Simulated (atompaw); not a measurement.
Building the PAW (atompaw) potential for manganese (Mn) (PBE, scalar-relativistic).

Mn (Z = 25), PAW, made with atompaw 4.2.0.5 (PBE, scalar-relativistic). Core [Ne], reference 3s2 3p6 3d5 4s1 4p0 (charge +1). Waves: 3s (bound): rc 1.10 bohr; 4s (bound): rc 1.30 bohr; 3p (bound): rc 0.95 bohr; 4p (bound, empty): rc 1.35 bohr; 3d (bound): rc 1.60 bohr; 3d channel at -0.4 Ry: rc 1.60 bohr. Local part: bessel scheme, radius 1.60 bohr. Core correction: smooth core density matched at 1.05 bohr. Augmentation charge: sinc compensation charge, radius 1.40 bohr; PAW radius 1.60 bohr; waves and projectors: custom rrkj gramschmidtortho.

Does the generator finish with these settings?

Yes, a potential is produced.

Estimate the cutoffs (Ry, on a coarse ladder) from which the occupation-weighted sum of valence levels, in a spherical-Bessel basis at the reference potential, stays within 10 and 1 mRy of its value at 400 Ry.

90 Ry and 160 Ry.

What does a ghost test show?

No extra level below or beside the all-electron valence levels (s, p, d, f tested).

Is the overlap operator S = 1 + Σ q|β⟩⟨β| positive definite (Bessel basis up to 400 Ry)?

Yes: its lowest eigenvalue is 0.17 (s channel).

Which valence shell sets the plane-wave cutoff?

3p: its level needs 90 Ry to come within 1 mRy, against 50 Ry for 4s.

Run time: the atompaw run behind this needed 2.4 s of wall time on one thread (processor not recorded).
